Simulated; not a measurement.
`[SiH3][Te]CCl` + `[SiH3]P` → `P[SiH2]CCl` + `[SiH3][TeH]` at 500 K and 1 bar (formal exchange of groups at a C–Te bond).

Program: an electronic-structure code. Geometries: PBE0-D4/def2-TZVP. ΔE: electronic, gas phase. CCSD(T)/CBS adds triple-zeta CCSD(T) − MP2 to the extrapolated MP2 energy (def2 sets, frozen cores). This one scheme is used for every species. Elements past krypton have def2 core potentials. For Te outer-core shells are correlated without core-valence functions, which leaves a few kJ/mol of doubt a bond. Each species was taken in one conformer, which may not be the lowest.

```csv
species,CCSD(T)/CBS energy (Eh),H − E (kJ/mol),S (J/(mol·K))
`[SiH3][Te]CCl`,-1057.64579,184.9,439.4
`[SiH3]P`,-633.00997,141.7,322.6
`P[SiH2]CCl`,-1131.45718,212.0,412.7
`[SiH3][TeH]`,-559.21313,112.6,337.4
```

H − E and S are ideal-gas, rigid-rotor, harmonic terms from PBE0-D4/def2-TZVP, for one conformer and one mirror image of each species. 1 Eh = 2625.50 kJ/mol, R = 8.31446 J/(mol·K).

Q: By hand: ΔE, ΔH, ΔS and ΔG.

A: ΔE = (-1131.45718) + (-559.21313) − (-1057.64579) − (-633.00997) = -0.01455 Eh = -38.2 kJ/mol. Δ(H − E) = 212.0 + 112.6 − 184.9 − 141.7 = -2.0, so ΔH = -40.2 kJ/mol. ΔS = 412.7 + 337.4 − 439.4 − 322.6 = -11.9 J/(mol·K). ΔG = -40.2 − 500 × (-11.9)/1000 = -34.2 kJ/mol.

Q: By hand: the equilibrium constant, and the temperature at which ΔG would vanish if ΔH and ΔS stayed fixed.

A: log₁₀ K = −ΔG/(RT ln 10) = 3.6. ΔG = 0 at ΔH/ΔS = 3378 K, far beyond where these terms or the molecules hold.

The number of gas molecules stays the same, so ΔS is small and ΔH decides. A doubt of 5 kJ/mol in ΔE shifts log₁₀ K by 0.5 here. Other conformers and mirror images would add mixing entropy, several J/(mol·K) or more a flexible species. Modes under 60 cm⁻¹, often nearly free rotors, make the harmonic entropy too high. These are equilibria of isolated gas molecules and say nothing of rates. Largest T1 diagnostic: 0.013 (customary marks: 0.02 for closed shells, 0.045 for open ones).

Wall-clock times of runs on species here (6 to 10 atoms): PBE0-D4/def2-TZVP relaxation (4 runs), 12 to 44 s each; PBE0-D4/def2-TZVP vibrational analysis (4 runs), 53 s to 3.4 min each. They ran on 2 to 4 threads of Arm Neoverse V1 (where recorded). Some hosts were shared, so the times are rough. The program was a development build.
